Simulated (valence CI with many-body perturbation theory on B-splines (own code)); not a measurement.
**E1 transitions of Lr71+**

Level of theory: valence CI with perturbative core correlation (CI+MBPT): four valence electrons over a frozen Dirac-Fock core [Ar] 3d10, radial functions for each j: 11 s, 11 p, 9 d, 7 f, 5 g, 2 h, 1 i, with the one-electron correlation potential Σ1, the two-electron term Σ2, the three-electron term Σ3, Breit, model QED; selected CI, second order for the rest (own B-spline code, finite nucleus).

The last digits are not significant, and no measured levels were compared; by estimate large intervals hold to a few tenths of a per cent, small ones and those within an open d or f shell to about a per cent.

Lines 151 to 200 of 251 in falling wavelength, among levels below 1800.7 eV, chosen from the strongest by gf and those to the six lowest levels. Wavelengths and rates use the calculated energies. Electric multipoles are in the length gauge, E1 and E2 with the static RPA response of the core. Weak lines are less certain than strong ones. Lines between different terms over intervals too small for the method are left out, as are lines whose strength nearly cancels. The highest levels of a list are the least certain.

Levels are named by their leading jj configuration (3d3/2^4 stands for four electrons in 3d with j = 3/2), which in mixed levels can hold well under half, so a name can repeat and another be missing. Letters in brackets count levels of one name in rising energy.

```csv
λ vac (Å),Upper,Lower,A (s⁻¹),log gf,Branch %
15.85,(4s 4p1/2 4p3/2^2) J=1 [a],(4s^2 4p1/2 4p3/2) J=2,4.14e+11,-1.33,4.4
15.84,(4s 4p1/2^2 4p3/2) J=1,(4s^2 4p1/2^2) J=0,7.02e+12,-0.10,98.0
15.84,(4s 4p1/2 4p3/2 4d3/2) J=3 [b],(4s^2 4p1/2 4d3/2) J=2,4.98e+12,0.12,33.2
15.83,(4s 4p1/2 4p3/2^2) J=2 [b],(4s^2 4p1/2 4p3/2) J=2,1.24e+13,0.37,98.4
15.81,(4s 4p1/2 4p3/2 4d3/2) J=1 [b],(4s^2 4p1/2 4d3/2) J=2,5.56e+12,-0.20,35.9
15.77,(4s 4p1/2 4p3/2^2) J=1 [b],(4s^2 4p1/2 4p3/2) J=2,1.12e+13,0.10,70.3
15.77,(4s 4p1/2 4p3/2 4d3/2) J=2 [c],(4s^2 4p1/2 4d3/2) J=2,1.08e+12,-0.70,5.5
15.76,(4s 4p1/2 4p3/2 4d5/2) J=1 [c],(4s^2 4p1/2 4d5/2) J=2,3.96e+12,-0.35,69.0
15.75,(4s 4p1/2 4p3/2 4d5/2) J=2 [c],(4s^2 4p1/2 4d5/2) J=3,7.31e+12,0.13,74.6
15.74,(4s 4p1/2 4p3/2 4d3/2) J=1 [c],(4s^2 4p1/2 4d3/2) J=2,7.80e+12,-0.06,51.3
15.74,(4s 4p1/2 4p3/2 4d3/2) J=3 [c],(4s^2 4p1/2 4d3/2) J=2,8.38e+12,0.34,56.0
15.73,(4p1/2^2 4p3/2^2) J=2,(4s 4p1/2^2 4p3/2) J=2,4.40e+12,-0.09,43.3
15.72,(4s 4p1/2 4p3/2^2) J=1 [a],(4s^2 4p1/2 4p3/2) J=1,8.96e+12,0.00,94.7
15.72,(4s 4p1/2 4p3/2 4d5/2) J=3 [d],(4s^2 4p1/2 4d5/2) J=3,7.80e+12,0.31,75.8
15.71,(4s 4p1/2 4p3/2 4d5/2) J=2 [c],(4s^2 4p1/2 4d5/2) J=2,9.55e+11,-0.75,9.8
15.70,(4s 4p1/2 4p3/2^2) J=2 [b],(4s^2 4p1/2 4p3/2) J=1,1.33e+11,-1.61,1.1
15.66,(4s 4p1/2 4p3/2 4d5/2) J=2 [d],(4s^2 4p1/2 4d5/2) J=3,3.25e+12,-0.22,25.5
15.64,(4s 4p1/2 4p3/2^2) J=1 [b],(4s^2 4p1/2 4p3/2) J=1,4.68e+12,-0.29,29.3
15.62,(4s 4p1/2 4p3/2 4d5/2) J=2 [d],(4s^2 4p1/2 4d5/2) J=2,6.46e+12,0.07,50.6
15.46,(4s 4p1/2 4p3/2 4d3/2) J=1 [a],(4s 4p1/2^2 4p3/2) J=1,3.75e+06,-6.39,0.0
15.45,(4s 4p1/2 4p3/2 4d3/2) J=0 [a],(4s 4p1/2^2 4p3/2) J=1,1.28e+12,-1.34,93.6
15.44,(4s 4p1/2 4p3/2 4d3/2) J=2 [a],(4s 4p1/2^2 4p3/2) J=1,6.23e+11,-0.95,26.6
15.33,(4s 4p1/2 4p3/2 4d3/2) J=1 [d],(4s^2 4p1/2 4d3/2) J=2,2.06e+11,-1.66,0.7
15.28,(4s 4p1/2 4p3/2 4d3/2) J=2 [d],(4s^2 4p1/2 4d3/2) J=2,1.93e+12,-0.47,6.6
15.04,(4s 4p1/2 4p3/2 4d3/2) J=1 [a],(4s 4p1/2^2 4p3/2) J=2,1.64e+11,-1.78,45.1
15.02,(4s 4p1/2 4p3/2 4d3/2) J=2 [a],(4s 4p1/2^2 4p3/2) J=2,1.21e+12,-0.69,51.5
14.94,(4s 4p1/2 4p3/2 4d3/2) J=3 [a],(4s 4p1/2^2 4p3/2) J=2,2.58e+11,-1.22,47.7
14.89,(4s 4p1/2 4p3/2 4d3/2) J=2 [b],(4s 4p1/2^2 4p3/2) J=1,2.10e+11,-1.46,2.2
14.78,(4s 4p1/2 4p3/2 4d3/2) J=1 [b],(4s 4p1/2^2 4p3/2) J=1,5.59e+11,-1.26,3.6
14.74,(4s 4p1/2 4p3/2 4d3/2) J=2 [c],(4s 4p1/2^2 4p3/2) J=1,7.15e+10,-1.93,0.4
14.72,(4s 4p1/2 4p3/2 4d3/2) J=1 [c],(4s 4p1/2^2 4p3/2) J=1,1.38e+10,-2.87,0.1
14.71,(4s 4p1/2^2 4f5/2) J=2,(4s^2 4p1/2 4p3/2) J=2,4.05e+08,-4.18,0.0
14.67,(4s 4p1/2^2 4f5/2) J=3,(4s^2 4p1/2 4p3/2) J=2,1.97e+10,-2.35,1.8
14.63,(4s^2 4d3/2^2) J=2,(4s^2 4p1/2 4d3/2) J=1,1.93e+13,0.49,55.3
14.60,(4s 4p1/2^2 4f5/2) J=2,(4s^2 4p1/2 4p3/2) J=1,2.19e+10,-2.46,1.6
14.50,(4s 4p1/2 4p3/2 4d3/2) J=2 [b],(4s 4p1/2^2 4p3/2) J=2,2.34e+12,-0.43,24.2
14.46,(4s^2 4p3/2 4d3/2) J=2,(4s^2 4p1/2 4p3/2) J=2,1.30e+13,0.31,60.2
14.43,(4s^2 4p3/2 4d3/2) J=3,(4s^2 4p1/2 4p3/2) J=2,1.40e+13,0.49,99.9
14.42,(4s 4p1/2 4p3/2 4d3/2) J=3 [b],(4s 4p1/2^2 4p3/2) J=2,9.94e+12,0.34,66.1
14.41,(4s^2 4p3/2 4d3/2) J=1,(4s^2 4p1/2 4p3/2) J=2,2.23e+12,-0.68,12.2
14.40,(4s 4p1/2 4p3/2 4d3/2) J=1 [b],(4s 4p1/2^2 4p3/2) J=2,9.15e+12,-0.07,59.0
14.37,(4s^2 4d3/2^2) J=0,(4s^2 4p1/2 4d3/2) J=1,3.62e+13,0.05,99.8
14.36,(4s 4p1/2 4p3/2 4d3/2) J=1 [d],(4s 4p1/2^2 4p3/2) J=1,2.28e+13,0.32,76.3
14.36,(4s 4p1/2 4p3/2 4d3/2) J=2 [c],(4s 4p1/2^2 4p3/2) J=2,1.80e+13,0.44,92.5
14.35,(4s^2 4p3/2 4d3/2) J=2,(4s^2 4p1/2 4p3/2) J=1,8.58e+12,0.12,39.7
14.34,(4s 4p1/2 4p3/2 4d5/2) J=2 [b],(4s^2 4p1/2 4d3/2) J=1,6.34e+11,-1.01,13.8
14.34,(4s 4p1/2 4p3/2 4d3/2) J=1 [c],(4s 4p1/2^2 4p3/2) J=2,7.22e+12,-0.18,47.5
14.33,(4s 4p1/2 4p3/2 4d3/2) J=3 [c],(4s 4p1/2^2 4p3/2) J=2,6.47e+12,0.14,43.2
14.32,(4s 4p1/2 4p3/2 4d3/2) J=2 [d],(4s 4p1/2^2 4p3/2) J=1,1.36e+13,0.32,46.2
14.30,(4s^2 4p3/2 4d3/2) J=0,(4s^2 4p1/2 4p3/2) J=1,1.72e+13,-0.28,100.0
```

Timing: the run behind this took 3.2 min (wall time) on one thread of Arm Neoverse V2. The host was shared with other jobs, which can slow a run.
